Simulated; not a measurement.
Computed with an electronic-structure code on PBE0-D4/def2-TZVP structures; ΔE is electronic, products minus reactants. CCSD(T)/CBS is the MP2 limit (def2-TZVPP, def2-QZVPP) plus CCSD(T) − MP2 in def2-TZVPP, frozen cores. This one scheme is used for every species. Functionals use def2-TZVPP. One conformer a species, not always the lowest.

Reaction (ligand exchange at the Si–N bond): `CN([SiH2]F)[SiH2]F` + `CO[SiH2]S` → `CO[SiH2]S[SiH2]F` + `CN[SiH2]F`

CCSD(T)/CBS gives +1.0 kJ/mol.

Question: Another level gave -0.6 kJ/mol. Which?
A. r2SCAN-D4/def2-TZVPP
B. PBE-D4/def2-TZVPP
C. ωB97M-V/def2-TZVPP
D. SCS-MP2/def2-TZVPP

Answer: C. ωB97M-V -0.6, SCS-MP2/def2-TZVPP 4.9, r2SCAN-D4 -4.8, PBE-D4 -9.3 kJ/mol.

Largest T1 diagnostic among the species: 0.012.

The D4 term adds −3.5 kJ/mol with B3LYP and −2.0 kJ/mol with PBE0; it sums over pairs of atoms, weighted by their polarisabilities, and B3LYP, whose exchange is more repulsive, gets the larger term.

B3LYP here is the variant with VWN-RPA as its local correlation; programs differ in this.

CCSD(T)/CBS has its own doubt, a few kJ/mol and more with outer-core shells, so smaller differences from it don't rank the levels.

Wall-clock times of runs on species here: PBE0-D4/def2-TZVP vibrational analysis (2 runs), 42 s to 3.2 min each. They ran on 2 threads of AMD EPYC 7R13, plus one NVIDIA H100 GPU for one of the runs. Shared hosts and GPUs; development build.
